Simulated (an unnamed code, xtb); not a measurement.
One start relaxed at several levels (xtb for GFN2-xTB, else the unnamed code in def2-TZVPD; the unnamed code runs restricted): [CF2(CH3)]−, start shape: pyramidal, angles summing to 284°.

```xyz
7

C     -0.3733     0.8604     0.4385
F     -0.6533     1.2321    -0.8210
F     -1.4996     0.1454     0.5906
C      0.4798    -0.3451     0.0220
H      0.4415    -0.4612    -1.0611
H      1.5122    -0.1852     0.3334
H      0.0930    -1.2464     0.4975
```
Charge -1, spin multiplicity 1.

Bonds are judged by distance (1.2 times the sum of covalent radii, 1.32 for bridging hydrogen, 1.5 where pieces are held stiffly; atoms across a flat four-ring of two O, N, S or halogen bridges, and doubly bridged s-block atoms, are not joined).

```json
[
 {"level": "GFN2-xTB", "first stationary point": "minimum", "lowering from it (kcal/mol)": "0.0", "final structure": "same bonds, pyramidal, angles summing to 308°", "point group": "Cs", "C–C bonds (Å)": "1.540", "C–F bonds (Å)": "1.472", "C–H bonds (Å)": "1.093 to 1.101", "lowest mode (cm⁻¹)": "178", "rough cost (core-s, shared machine)": "-"},
 {"level": "PBE0-D3(BJ)", "first stationary point": "minimum", "lowering from it (kcal/mol)": "0.0", "final structure": "same bonds, pyramidal, angles summing to 306°", "point group": "Cs", "C–C bonds (Å)": "1.518", "C–F bonds (Å)": "1.445", "C–H bonds (Å)": "1.094 to 1.110", "lowest mode (cm⁻¹)": "258", "rough cost (core-s, shared machine)": "100"}
]
```
